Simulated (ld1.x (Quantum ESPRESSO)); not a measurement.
## At (Z = 85): variants of one TM semilocal potential

Base potential:

At (Z = 85), norm-conserving Troullier–Martins (semilocal form), made with ld1.x (Quantum ESPRESSO) 7.5 (PBE, scalar-relativistic). Core [Xe] 4f14 5d10, reference 6s2 6p4 (charge +1). Waves: 6s (bound): rc 1.65 bohr; 6d channel at -0.1 Ry: rc 1.90 bohr; 6p (bound): rc 1.85 bohr. Local part: the p channel. Core correction: Bessel-smoothed model core inside 1.45 bohr.

Cutoffs, loose and tight: the cutoffs (Ry, on a coarse ladder) from which the occupation-weighted sum of valence levels, in a spherical-Bessel basis at the reference potential, stays within 10 and 1 mRy of its value at 400 Ry. They do not see the model core or the augmentation charge, which bear on the density cutoff. Test errors are all-electron minus pseudo excitation energies from the reference, over the configurations 6s2 6p5; 6s2 6p3; 6s2 6p2; 6s1 6p5; 6s2 6p4.5; 6s1 6p6; 6s2 6p1. A dash means not determined; rows that change the core or the reference have their own tests.

A semilocal file is local in each channel, so a ghost entry of none says nothing of the separable form that plane-wave codes build from it.

```csv
change,outcome,"cutoff, loose","cutoff, tight",bound ghosts,largest test error (meV)
base,generated,35 Ry,70 Ry,none,-228
core correction Bessel-smoothed model core inside 0.74 bohr,generated,35 Ry,70 Ry,none,-228
core correction Bessel-smoothed model core inside 1.06 bohr,generated,35 Ry,70 Ry,none,-228
core correction Bessel-smoothed model core inside 1.30 bohr,generated,35 Ry,70 Ry,none,-228
core correction Bessel-smoothed model core inside 1.72 bohr,generated,35 Ry,70 Ry,none,-227
core correction Bessel-smoothed model core inside 1.84 bohr,generated,35 Ry,70 Ry,none,-227
```

Problem. What comes out with this change to the base: core correction none?

Solution. outcome: generated; cutoff, loose: 35 Ry; cutoff, tight: 70 Ry; bound ghosts: none; largest test error (meV): -53.

Run times: 7 timed runs behind this needed 1.6 to 2.3 s of wall time each (median 1.6 s), on one thread (processor not recorded).
